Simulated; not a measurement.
Ra+, configuration [Rn] 7s1 (the NIST ground configuration). All-electron calculation, Dirac Kohn-Sham, PBE, spin-unpolarised, spherical densities, point nucleus. Program: a radial shooting solver on a logarithmic mesh with Libxc functionals.

Radial electron density D(r) = 4 pi r^2 rho(r):

```
   r/bohr * D(r) (the largest magnitude, 168, reaches the edge; | marks zero)
 0.001743 |           *
 0.002045 |              *
   0.0024 |                 *
 0.002816 |                    *
 0.003305 |                        *
 0.003879 |                            *
 0.004552 |                                *
 0.005341 |                                   *
 0.006268 |                                       *
 0.007356 |                                         *
 0.008632 |                                          *
  0.01013 |                                           *
  0.01189 |                                          *
  0.01395 |                                        *
  0.01637 |                                      *
  0.01921 |                                     *
  0.02254 |                                      *
  0.02646 |                                          *
  0.03105 |                                              *
  0.03643 |                                                   *
  0.04275 |                                                      *
  0.05017 |                                                     *
  0.05888 |                                                 *
   0.0691 |                                             *
  0.08108 |                                           *
  0.09592 |                                              *
   0.1126 |                                                   *
   0.1321 |                                                    *
    0.155 |                                              *
   0.1819 |                                    *
   0.2135 |                               *
   0.2505 |                                *
    0.294 |                                    *
    0.345 |                                   *
   0.4048 |                            *
   0.4751 |                   *
   0.5575 |             *
   0.6542 |           *
   0.7678 |         *
    0.901 |        *
    1.057 |     *
    1.241 |   *
    1.456 |  *
    1.709 | *
    2.005 | *
    2.353 |*
    2.761 |*
     3.24 *
    3.803 *
    4.463 *
    5.237 *
    6.146 *
    7.212 *
    8.463 *
    9.932 *
    11.65 *
```

D(r) has 4 maxima, at r = 0.00958, 0.0449, 0.125, 0.313 bohr, and minima at 0.0192, 0.0792, 0.224 bohr, inside which lie 2.05, 10.93, 30.15 electrons.

The calculation behind this took 0.2 s of wall time on one thread (processor not recorded).
